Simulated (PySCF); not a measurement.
Species: Ga(NHMe2)F3, C₂H₇F₃GaN.
Structure used (PBE0-D3(BJ)/def2-SVP), in Å, numbered top down from 1:
```
atom  x, y, z in Å
Ga1    0.1124    0.2309   -1.7445
N2     0.1784    0.3432    0.2905
C3     0.9945   -0.7636    0.8086
C4    -1.1937    0.3666    0.8166
H5     0.6371    1.2284    0.5149
H6     2.0045   -0.6867    0.3849
H7     0.5492   -1.7095    0.4716
H8     1.0435   -0.7469    1.9087
H9    -1.2023    0.4256    1.9162
H10   -1.7237    1.2258    0.3852
H11   -1.7038   -0.5515    0.4942
F12    1.8200    0.3409   -2.1473
F13   -0.9028    1.6091   -2.1456
F14   -0.6326   -1.3562   -1.9107
```

Computed, not measured: PBE0-D3(BJ)/def2-SVP geometry optimisation, gas phase (PySCF 2.14.0).

(1) Which atoms are bound to Ga1, and at what distances?

(2) List the angles at Ga1.

(3) What is the shape at Ga1?

(4) What are the other bond lengths?

(5) Give some angles away from the centre.

(6) What are the rotational constants (commonest isotopes, rigid rotor)?

Results:

(1) 4 atoms: F12 1.758 Å, F13 1.758 Å, F14 1.761 Å, N2 2.039 Å. The nearest atom not counted as bound is H5, at 2.52 Å.

(2) 
```csv
angle,degrees,distance of the outer atoms (Å)
F12–Ga1–F13,117.4,3.00
F12–Ga1–F14,116.5,2.99
F13–Ga1–F14,116.1,2.99
N2–Ga1–F13,101.7,2.95
N2–Ga1–F12,101.2,2.94
N2–Ga1–F14,99.1,2.90
```

(3) Distorted tetrahedral: angles from 99.1° to 117.4°; τ4 = (360° − α − β)/141° = 0.89 with α and β the two widest (0 for a square, 1 for a tetrahedron).

(4) N2–C3, N2–C4 1.470 Å; N2–H5 1.022 Å; C3–H6 and 5 like bonds 1.099 Å.

(5) Ga1–N2–C3 109.2°, C3–N2–C4 113.8°.

(6) A = 2249, B = 1577, C = 1364 MHz: an asymmetric top.

Point group: near Cs, missed by 0.10 Å at most; the miss may be what the optimiser left on a soft mode. Charge 0, singlet. Not checked by PBE0-D3(BJ)/def2-SVP frequencies.

The PBE0-D3(BJ)/def2-SVP geometry optimisation behind this (14 atoms in its input) took 2.8 min of wall time on one thread of Arm Neoverse V1, with a peak memory of 0.59 GiB. The host was shared with other jobs.
